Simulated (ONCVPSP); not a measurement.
## PBE ONCV dataset for protactinium (Pa), scalar-relativistic all-electron reference.

- Element: protactinium (Pa)
- Generator: ONCVPSP 4.0.1
- Type: optimised norm-conserving Vanderbilt (ONCV)
- Functional: PBE
- Relativity: scalar-relativistic
- Frozen core: [Xe] 4f14 5d10
- Valence charge: 13
- Reference configuration: 5f2 6s2 6p6 6d1 7s2
- Partial waves: 6s+7s: rc 2.15 bohr, ncon 4, nbas 7, qcut 4.5 1/bohr, 2 projectors; 6p: rc 2.25 bohr, ncon 3, nbas 7, qcut 5.1 1/bohr, 2 projectors, debl 0.5 Ha; 6d: rc 3.50 bohr, ncon 5, nbas 10, qcut 3.5 1/bohr, 1 projector; 5f: rc 1.50 bohr, ncon 4, nbas 7, qcut 11.5 1/bohr, local
- Local potential: the f channel
- Core correction: Teter function, fcfact 3.5, rcfact 1.65

In the p channel the program set the typed energies aside and used -0.823, 0.250 Ha.

All-electron outer shells of the reference configuration (PBE, scalar-relativistic, ld1.x):

```csv
shell,level (eV),outermost node (bohr),outermost maximum (bohr)
5d,-93.11,0.43,0.82
6s,-45.67,0.80,1.39
6p,-22.40,0.91,1.65
7s,-4.16,1.79,3.54
6d,-2.37,1.10,2.46
5f,-2.35,0.45,1.11
```

Question: Does the generator finish with these settings?

Answer: Yes, a potential is produced and its reference levels are reproduced.

Question: Estimate the cutoffs (Ha) at which the residual kinetic energy of the hardest occupied pseudo-wave falls to 1 and 0.1 mHa per electron.

Answer: 47 Ha and 54 Ha.

Question: What does a ghost test show?

Answer: Ghosts flagged at negative energy: s at -199.9 eV, p at -46.5 eV, d at -22.9 eV; no localised positive-energy state flagged. A true bound ghost makes a file unfit for plane-wave use.

Question: Which valence shell sets the plane-wave cutoff?

Answer: 5f: 47 Ha for 1 mHa per electron, against 9 Ha for 6s.

Its largest configuration-test error is -33 meV (5f2 6s2 6p6 6d1 7s0). 2 of 4 tests not solved or not reliable.

Timing: the ONCVPSP run behind this took 8.6 s of wall time on one thread (processor not recorded).
